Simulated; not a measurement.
`CC(F)(F)[SiH2]F` + `CB(F)CCl` → `CB(F)[SiH2]F` + `CC(F)(F)CCl`  (formal exchange of groups at the Si–C bond)

Calculated with an electronic-structure code (gas phase, PBE0-D4/def2-TZVP geometries, no zero-point term in ΔE). CBS: MP2 limit from def2 TZ/QZ plus the TZ coupled-cluster correction, frozen cores. DFT in def2-TZVPP. B3LYP here is the variant with VWN-RPA as its local correlation; programs differ in this. Each species was taken in one conformer, which may not be the lowest.

`CC(F)(F)[SiH2]F`:

Z-matrix (Å, degrees):
```
C
C 1 1.500
H 1 1.092 2 109.2
H 1 1.091 2 110.0 3 -119.9
H 1 1.091 2 110.2 3 119.9
F 2 1.373 1 109.0 3 56.5
F 2 1.379 1 109.2 3 -58.9
Si 2 1.916 1 117.2 3 -179.5
F 8 1.598 2 107.9 1 -55.0
H 8 1.478 2 109.5 1 -173.9
H 8 1.481 2 109.1 1 62.6
```

`CB(F)CCl`:

Z-matrix (Å, degrees):
```
C
B 1 1.556
H 1 1.091 2 112.7
H 1 1.098 2 108.0 3 -117.7
H 1 1.091 2 112.6 3 124.6
F 2 1.331 1 119.4 3 -153.2
C 2 1.579 1 124.0 3 26.7
Cl 7 1.800 2 101.7 1 -83.4
H 7 1.089 2 115.1 1 31.7
H 7 1.089 2 114.8 1 161.2
```

`CB(F)[SiH2]F`:

Cartesian coordinates in Å:
```
C 0.350 -1.178 1.010
B 0.200 -0.566 -0.411
F 0.495 -1.303 -1.480
Si -0.421 1.343 -0.786
F -0.732 2.087 0.607
H 0.641 -2.230 1.005
H 1.097 -0.605 1.574
H -0.580 -1.059 1.577
H 0.617 2.138 -1.497
H -1.668 1.372 -1.599
```

`CC(F)(F)CCl`:

Cartesian coordinates in Å:
```
C -0.671 0.450 -1.038
C -0.327 -0.451 0.111
F -1.356 -0.470 1.001
F -0.193 -1.737 -0.343
C 0.963 -0.153 0.853
Cl 0.991 1.480 1.533
H -1.596 0.097 -1.494
H 0.127 0.431 -1.780
H -0.808 1.471 -0.683
H 1.804 -0.252 0.169
H 1.065 -0.865 1.670
```

```csv
species,B3LYP energy (Eh)
`CC(F)(F)[SiH2]F`,-668.50468
`CB(F)CCl`,-664.30994
`CB(F)[SiH2]F`,-555.41057
`CC(F)(F)CCl`,-777.39322
```

Problem. Work out ΔE.

Solution. ΔE = (-555.41057) + (-777.39322) − (-668.50468) − (-664.30994) = 0.01083 Eh = +6.8 kcal/mol. CCSD(T)/CBS gives +5.8 kcal/mol.

Largest T1 diagnostic among the species: 0.013.

Wall-clock times of runs on species here (10 to 11 atoms): PBE0-D4/def2-TZVPP single point (4 runs), 1.8 to 3.6 s each; PBE0-D4/def2-TZVP relaxation (4 runs), 22 to 74 s each; CCSD(T)/def2-TZVPP single point (4 runs), 70 s to 5.6 min each. They ran on 4 threads of various Arm Neoverse and Intel Xeon processors. The hosts were shared with other jobs. The program was a development build.
